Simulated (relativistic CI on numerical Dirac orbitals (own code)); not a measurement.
**Sensitivity of the levels of Ra14+ to α and to the nuclear radius**

Method of calculation: Dirac-Coulomb-Breit CI, KLI orbitals optimised for each configuration, derivatives by finite differences, unscaled Slater integrals, QED left out (own radial code, finite nucleus).

Configuration list (outside the closed core [Kr] 4d10 4f14): 5s²5p⁶5d⁶, 5s²5p⁶5d⁵5f, 5s²5p⁶5d⁵6s, 5s²5p⁴5d⁸, 5s²5p⁶5d⁴6s², 5s5p⁶5d⁷, 5p⁶5d⁸, 5s5p⁶5d⁵6s². Levels of other configurations are missing.

With x = (α/α₀)² − 1 an excitation energy changes as ω = ω₀ + qx; K = 2q/ω₀ is the relative enhancement. Terms are leading LS components, so labels can repeat. The field-shift factor is F = δν/δ⟨r²⟩ for the transition from the lowest level.

Lowest level 5s²5p⁶5d⁶ ⁵D4.

| Level | ω₀ (cm⁻¹) | q (cm⁻¹) | K | F (GHz/fm²) |
| --- | --- | --- | --- | --- |
| 5s²5p⁶5d⁶ ³P2 | 10249.1 | -174.1 | -0.034 | -0.53 |
| 5s²5p⁶5d⁶ ³P0 | 29926.2 | 11380 | 0.761 | 2.17 |
| 5s²5p⁶5d⁶ ⁵D3 | 39698.2 | 49970 | 2.52 | 5.02 |
| 5s²5p⁶5d⁶ ⁵D1 | 45808.1 | 50260 | 2.19 | 5.14 |
| 5s²5p⁶5d⁶ ⁵D4 | 47874.1 | 41610 | 1.74 | 4.69 |
| 5s²5p⁶5d⁶ ³G5 | 61519.4 | 44710 | 1.45 | 5.03 |
| 5s²5p⁶5d⁶ ³H6 | 63228.9 | 45300 | 1.43 | 4.83 |
| 5s²5p⁶5d⁶ ³F2 | 67889.5 | 46610 | 1.37 | 4.12 |
| 5s²5p⁶5d⁶ ³F3 | 70103.9 | 47750 | 1.36 | 5.86 |
| 5s²5p⁶5d⁶ ⁵D2 | 83969.2 | 68380 | 1.63 | 7.8 |
| 5s²5p⁶5d⁶ ³P0 | 87141.9 | 41150 | 0.944 | 4.95 |
| 5s²5p⁶5d⁶ ³D1 | 87778.1 | 51950 | 1.18 | 6.92 |
| 5s²5p⁶5d⁶ ³G4 | 89463.4 | 53580 | 1.2 | 6.49 |

At this charge energies of transitions that change n are usually good to better than 1 %, and those within a shell (Δn = 0) to a few per cent. Terms inside the open d or f shell come out 10 to 20 % too wide with unscaled integrals. Levels and lines within the n = 5 or 6 shells can be off by up to 10 % or somewhat more, and those that change n by about 2 %, since core polarisation is missing.
